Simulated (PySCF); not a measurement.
Isomers of C2H4OS. Gas-phase values, no solvent. One relaxed conformer stands for each flexible species; it need not be the lowest. Strings in code marks are SMILES. Quantity: electronic energy of isomers of C2H4OS relative to `CC(=O)S` (O–C–S–H torsion 0°). Level 1: PBE-D3(BJ)/def2-TZVP // r2SCAN-D4/def2-TZVP (PySCF). Level 2: r2SCAN-D4/def2-TZVP (PySCF).

```
case                                                   level 1 (kcal/mol)  level 2 (kcal/mol)
-----------------------------------------------------  ------------------  ------------------
`CC(O)=S` (S–C–O–H torsion 0°)                                        3.6                 3.4
`COC=S` (C–O–C–S torsion 0°)                                         18.7                19.0
`O/C=C\S` (H–O–C–C torsion 0°, C–C–S–H torsion -99°)                 19.0            withheld
`O/C=C/S` (H–O–C–C torsion -180°, C–C–S–H torsion 0°)                26.6                27.5
`C1OCS1`                                                             37.9                39.5
```

**Question.** Fit level 2 = a + b·x to the 4 complete rows by least squares, with x = level 1 in kcal/mol. Give a, b and the rms residual, and predict the withheld value.

**Answer.** Means of the 4 rows: x̄ = 21.7, ȳ = 22.35 kcal/mol. Σ(x − x̄)² = 623.06 and Σ(x − x̄)(y − ȳ) = 656.11, so b = 1.053 and a = ȳ − b·x̄ = -0.50 kcal/mol. The rms residual is 0.12 kcal/mol. At x = 19 the line gives 19.5 kcal/mol. The run for `O/C=C\S` (H–O–C–C torsion 0°, C–C–S–H torsion -99°) gave 19.9 kcal/mol, so the line is off by 0.4 kcal/mol, more than twice the rms residual.

Codes: PySCF.
